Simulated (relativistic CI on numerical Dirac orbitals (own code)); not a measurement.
# Hyperfine structure of Pa⁴⁵⁺, mass number 231

Method of calculation: Dirac-Coulomb-Breit CI, KLI orbitals optimised for each configuration, QED by a radiative potential, unscaled Slater integrals (own radial code, finite nucleus).

Configurations in the expansion (outside the closed core [Ar] 3d10): 4s²4p⁶4d¹⁰, 4s²4p⁶4d⁹4f, 4s²4p⁵4d¹⁰4f, 4s4p⁶4d¹⁰4f, 4s²4p⁶4d⁹5s, 4s²4p⁶4d⁹5p, 4s²4p⁶4d⁹5d, 4s²4p⁵4d¹⁰5s, 4p⁶4d¹⁰4f², 4p⁶4d⁹4f³, 4p⁵4d¹⁰4f³, 4p⁶4d⁹4f²5s, 4p⁶4d⁹4f²5p, 4p⁶4d⁹4f²5d. Double excitations out of closed p, d and f shells are left out; levels of such configurations are missing from the list, as are those of other unlisted configurations, and high levels can miss mixing partners. These lack a partner that the ground configuration has and come out too high: 4s²4p⁵4d¹⁰5s.

Nuclear spin I = 3/2, μ = 1.99 μN, Q = -1.72 b (tables of Stone and Pyykkö). The electronic factors are computed for point nuclear moments, without core polarisation or the Bohr-Weisskopf and QED corrections.

```
           Level  E (cm⁻¹)  A (MHz)  B (MHz)
4s²4p⁶4d⁹4f ³P°1   2240793    17660   -14600
4s²4p⁶4d⁹4f ³H°5   2283639    23230    60000
4s²4p⁶4d⁹4f ³D°2   2291462    21620   -16600
4s²4p⁶4d⁹4f ³F°3   2322310    22670    -1640
4s²4p⁶4d⁹4f ³H°6   2378967    17630    58200
4s²4p⁶4d⁹4f ¹D°2   2390503     6997   -38700
4s²4p⁶4d⁹4f ³F°4   2434474    15790   -28300
4s²4p⁶4d⁹4f ³G°5   2453889    17040    12500
```

Levels with J = 0, under 50 % of one LS term, or S terms without an open s electron are left out. Small factors come from cancelling terms and can be off by tens of per cent or more.

At this charge energies of transitions that change n are usually good to better than 1 %, and those within a shell (Δn = 0) to a few per cent.

(1) Give the hyperfine levels of 4s²4p⁶4d⁹4f ³P°1 relative to its centre of gravity.

## Answers

(1) With K = F(F + 1) − I(I + 1) − J(J + 1), E = AK/2 + B[¾K(K + 1) − I(I + 1)J(J + 1)]/[2I(2I − 1)J(2J − 1)]: F = 1/2: -62440, F = 3/2: -3022, F = 5/2: 22830 MHz.

LS names give the leading component of a level, which can be under half, so a name can repeat, a term be missing and a line seem to break the LS rules.

The run behind this took 3.2 s on one thread of Arm Neoverse N1. The host was shared with other jobs.
